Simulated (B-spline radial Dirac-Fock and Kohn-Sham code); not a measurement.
## Kohn-Sham estimates against Dirac-Fock for the levels of Cf⁸⁺

System: Cf⁸⁺, configuration [Rn] 5f4.

The density-functional columns are spherical, spin-unpolarised Dirac-Kohn-Sham results without Breit or QED terms: −ε is minus the orbital energy of the initial state and ΔSCF the difference of two total energies. The reference in the last column comes from multi-electron Dirac-Fock with separately optimised hole states, Breit and Lamb-shift corrections added in first order. All numbers are from a radial B-spline solver, in eV; a selection of levels is shown. The Kohn-Sham columns are given as differences from the reference. For the 1s level of heavy atoms much of the gap between ΔSCF and the reference is the Breit and QED part, -921.7 eV here; for other levels the error of the functional can be larger.

| level | LDA −ε − DF | LDA ΔSCF − DF | Dirac-Fock |
| --- | --- | --- | --- |
| K (1s) | +63.1 | +925.0 | 135077.9 |
| L1 (2s) | -189.9 | -18.9 | 26165.1 |
| L2 (2p1/2) | -103.4 | +122.1 | 25252.7 |
| L3 (2p3/2) | -161.7 | +6.3 | 20051.2 |
| M1 (3s) | -128.9 | -74.2 | 6916.5 |
| M2 (3p1/2) | -101.0 | -41.5 | 6502.2 |
| M3 (3p3/2) | -104.6 | -54.4 | 5274.1 |
| M4 (3d3/2) | -78.7 | -18.6 | 4633.7 |
| M5 (3d5/2) | -82.5 | -25.4 | 4397.0 |
| N1 (4s) | -79.6 | -53.4 | 1967.8 |
| N2 (4p1/2) | -67.7 | -41.3 | 1776.8 |
| N3 (4p3/2) | -66.1 | -42.3 | 1443.3 |
| N4 (4d3/2) | -50.3 | -26.2 | 1142.3 |
| N5 (4d5/2) | -50.1 | -26.6 | 1082.4 |
| N6 (4f5/2) | -27.8 | -3.1 | 684.3 |
| N7 (4f7/2) | -28.3 | -3.9 | 668.4 |
| O1 (5s) | -33.4 | -18.6 | 564.8 |
| O2 (5p1/2) | -26.8 | -12.3 | 484.4 |
| O3 (5p3/2) | -27.9 | -14.6 | 399.3 |
| O4 (5d3/2) | -15.2 | -2.7 | 277.3 |
| O5 (5d5/2) | -15.3 | -3.0 | 264.1 |
| O6,7 (5f) | -8.0 | +2.5 | 132.3 |
| P1 (6s) | -11.6 | -2.6 | 181.2 |
| P2 (6p1/2) | -6.7 | +1.8 | 151.1 |
| P3 (6p3/2) | -6.2 | +1.5 | 131.1 |

Values without a named source are computed, but for edge energies of neutral atoms, which are taken from tables.
